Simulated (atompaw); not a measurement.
## How hard is this Rn PAW (atompaw) potential?

```json
{
 "Element": "Rn",
 "Generator": "atompaw 4.2.0.5",
 "Type": "PAW",
 "Functional": "LDA (PW92)",
 "Relativity": "scalar-relativistic",
 "Frozen core": "[Xe] 4f14",
 "Valence charge": "18",
 "Reference configuration": "5d10 6s2 6p6",
 "Partial waves": "6s (bound): rc 1.35 bohr; 6s channel at -0.05 Ry: rc 1.35 bohr; 6p (bound): rc 2.55 bohr; 6p channel at 0.05 Ry: rc 2.55 bohr; 5d (bound): rc 2.55 bohr; 5d channel at 0.35 Ry: rc 1.35 bohr",
 "Local potential": "bessel scheme, radius 2.25 bohr",
 "Core correction": "smooth core density matched at 2.30 bohr",
 "Augmentation charge": "sinc compensation charge, radius 2.45 bohr; PAW radius 2.55 bohr; waves and projectors: custom polynom vanderbiltortho"
}
```

The pseudo-atom Hamiltonian at the reference potential is diagonalised in spherical Bessel functions j_l(qr) that vanish at 20 bohr, with q² up to the cutoff. All-electron valence levels (Ry): 6s -1.6297, 6p -0.5800, 5d -3.4100.

How do the lowest levels (Ry) of each channel move with the cutoff, and are there ghosts?

```csv
cutoff (Ry),s #1,s #2,s #3,p #1,d #1,d #2,f #1,f #2,Σ f·Δε (mRy)
8,-5.2058,-0.8910,-0.0072,-0.5797,-3.3167,0.0670,0.1162,0.2442,2411.3
15,-5.6724,-1.3713,-0.0364,-0.5800,-3.4086,0.0658,0.1162,0.2442,531.1
25,-5.6944,-1.6104,-0.0531,-0.5800,-3.4097,0.0644,0.1162,0.2442,41.3
35,-5.6997,-1.6273,-0.0544,-0.5800,-3.4099,0.0631,0.1162,0.2442,5.5
50,-5.7027,-1.6288,-0.0545,-0.5800,-3.4100,0.0627,0.1162,0.2442,1.7
70,-5.7038,-1.6296,-0.0546,-0.5800,-3.4100,0.0627,0.1162,0.2442,0.2
400,-5.7040,-1.6297,-0.0546,-0.5800,-3.4100,0.0627,0.1162,0.2442,0.0
```

Result: ghost state, extra bound levels that the all-electron valence spectrum of the same l lacks: s at -77.6 eV (a true bound ghost makes a file unfit for plane-wave use); 10 mRy is reached at 30 Ry and 1 mRy at 55 Ry.

Time and hardware: the atompaw run behind this needed 7.2 s of wall time on one thread (processor not recorded).
